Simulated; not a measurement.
Initial-state core-level shifts of the berkelium ion Bk+ when its valence configuration changes from [Rn] 5f9 7s1. Calculated with a radial shooting solver on a logarithmic mesh with Libxc functionals: scalar-relativistic Kohn-Sham, BLYP, spin-unpolarised, spherical densities, point nucleus. Shifts are changes of the shell-averaged eigenvalues in eV (positive: less bound).

| valence | 1s | 3s | 4f | 6s |
|---|---|---|---|---|
| 5f8 7s2 | -6.116 | -6.659 | -6.639 | -4.917 |
| 5f8.5 7s1.5 | -2.937 | -3.192 | -3.186 | -2.399 |
| 5f9 7s0.5 7p0.5 | -0.814 | -0.800 | -0.801 | -0.827 |
| 5f10 | +4.900 | +5.299 | +5.307 | +4.193 |
| 5f8 7p2 | -9.259 | -9.763 | -9.746 | -8.042 |
| 5f8 7s1.5 7p0.5 | -6.932 | -7.466 | -7.446 | -5.730 |
| 5f9 7p1 | -1.605 | -1.577 | -1.580 | -1.631 |
| 5f6 7s2 7p2 | -23.745 | -25.719 | -25.536 | -18.630 |
| 5f8 7s1 7p1 | -7.728 | -8.251 | -8.233 | -6.521 |

Run times: 10 timed runs behind this took 0.21 to 0.24 s of wall time each (median 0.22 s), on one thread (processor not recorded).
